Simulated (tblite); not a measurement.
Calculated harmonic vibrations of the isolated species, GFN2-xTB (tblite), most abundant isotopes, no scaling. Against measured fundamentals such values can be off by several per cent, at times by over 20. Modes of hydrogen on silicon can be 10 to 20 % off. One conformer each. Thermal functions are those of the rigid rotor and harmonic oscillator, without mixing of conformers.

Question: Order these by their ideal-gas entropy at 200 K and 1 bar, highest first (cal/(mol K)).
A. `FC(F)[Si@H]1C[SiH2][SiH2]1`
B. `C/C=C(\C)C(N)=O`
C. `[H]/N=C1\C[C@@H](C)[C@H]1O`
D. `C1N(C(CC1)=O)C`

Answer: A (88.5), B (82.0), C (74.8), D (73.1).

| SMILES | atoms | mass (u) | symmetry number | modes under 300 cm⁻¹ | ZPE (kcal/mol) | S translation (cal/(mol K)) | S rotation | S vibration | S | Cp |
| --- | --- | --- | --- | --- | --- | --- | --- | --- | --- | --- |
| FC(F)[Si@H]1C[SiH2][SiH2]1 | 15 | 153.99 | 1 | 5 | 55.2 | 39.0 | 28.3 | 21.1 | 88.5 | 31.4 |
| C/C=C(\C)C(N)=O | 16 | 99.07 | 1 | 6 | 82.5 | 37.7 | 26.5 | 17.7 | 82.0 | 25.4 |
| [H]/N=C1\C[C@@H](C)[C@H]1O | 16 | 99.07 | 1 | 5 | 83.6 | 37.7 | 26.1 | 11.0 | 74.8 | 21.7 |
| CN1CCCC1=O | 16 | 99.07 | 1 | 5 | 85.0 | 37.7 | 26.0 | 9.4 | 73.1 | 20.1 |

Entropies and Cp are for 200 K and 1 bar.

Of two of the runs behind this (GFN2-xTB harmonic vibrations; inputs of 15 to 16 atoms), the shorter took 0.64 s of wall time and the longer 1 s, on one thread of Arm Neoverse N1. The hosts were shared with other jobs.
